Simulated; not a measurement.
Isolated molecules relaxed with PBE0-D4/def2-TZVP; ΔE leaves out vibrations. CBS: MP2 limit from def2 TZ/QZ plus the TZ coupled-cluster correction, frozen cores. Functionals use def2-TZVPP. For Se outer-core shells are correlated without core-valence functions, which leaves a few kJ/mol of doubt a bond. Scalar relativity is left out up to krypton. One conformer a species, not always the lowest. Close contacts that the SMILES don't draw, and that count in the energies: Se···B 2.31 Å in `BC(O)=[Se]`.

`BC(O)=[Se]` + `C=C1O[SiH2]1` → `B/C=C1\O[SiH2]1` + `OC=[Se]`  (formal exchange of groups at a B–C bond)

```tsv
level	ΔE (kJ/mol)
BHLYP-D4	-0.8
ωB97M-V	9.4
BLYP	5.1
CCSD/def2-SVP	0.7
CCSD(T)/def2-SVP	3.3
CCSD/def2-TZVPP	4.9
CCSD(T)/def2-TZVPP	8.3
CCSD/CBS(def2)	5.3
```

Task: What does CCSD(T)/CBS give? (Best estimate.)

Result: Computed: +8.7 kJ/mol. The listed levels differ from it by -9.5, 0.7, -3.6, -8.0, -5.4, -3.8, -0.4, -3.4 kJ/mol.

Largest T1 diagnostic among the species: 0.019.

In def2-TZVPP, CCSD(T) changes the Hartree–Fock value by +27.3 kJ/mol (the triples alone add +3.4 kJ/mol) and MP2 changes it by +27.8 kJ/mol. From BLYP to BHLYP (50 % exact exchange), in def2-TZVPP and without D4, ΔE moves by −7.5 kJ/mol.

CCSD(T)/CBS has its own doubt, a few kJ/mol and more with outer-core shells, so smaller differences from it don't rank the levels.

Wall times of runs on species here (5 to 10 atoms): BHLYP-D4/def2-TZVPP single point (4 runs), 1.6 to 3.7 s each; CCSD(T)/def2-SVP single point (4 runs), 1.7 to 5.5 s each; PBE0-D4/def2-TZVP relaxation (4 runs), 13 to 38 s each; PBE0-D4/def2-TZVP vibrational analysis (4 runs), 39 s to 2.9 min each. They ran on 2 threads of Arm Neoverse V1 or Arm Neoverse V2. The hosts were shared with other jobs. The program was a development build.
